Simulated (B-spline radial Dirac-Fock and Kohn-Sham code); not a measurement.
Method: multi-electron Dirac-Fock with separately optimised hole states, Breit and Lamb-shift corrections added in first order. Computed with a radial B-spline solver. No correlation.

**Question.** Identify the element and charge state from the binding energies below (tabulated ground configuration; the least bound level is included).

```tsv
level	binding energy (eV)
3s	8735.4
4p1/2	2752.5
4p3/2	2300.2
4d5/2	1890.4
4f7/2	1433.7
5p1/2	1151.9
5d	860.3
```

**Answer.** Lr²⁸⁺: Z = 103 with 75 electrons, [Xe] 4f14 5d7.

**Question.** An atom or ion in its tabulated ground configuration has these computed binding energies (the last is its least bound level). Which is it?

| level | binding energy (eV) |
| --- | --- |
| K | 27570.0 |
| L1 | 4863.1 |
| L3 | 4380.3 |
| M1 | 1520.1 |
| M2 | 1402.8 |
| M3 | 1364.4 |
| M4,5 | 1172.5 |

**Answer.** Cd²³⁺: Z = 48 with 25 electrons, [Ar] 3d7. The hydrogen-like estimate √(E/Ry) = 45.0 for the K level lies 3.0 below Z (screening lowers it, relativity raises it); the outermost level, at 1172.5 eV, fixes the charge.
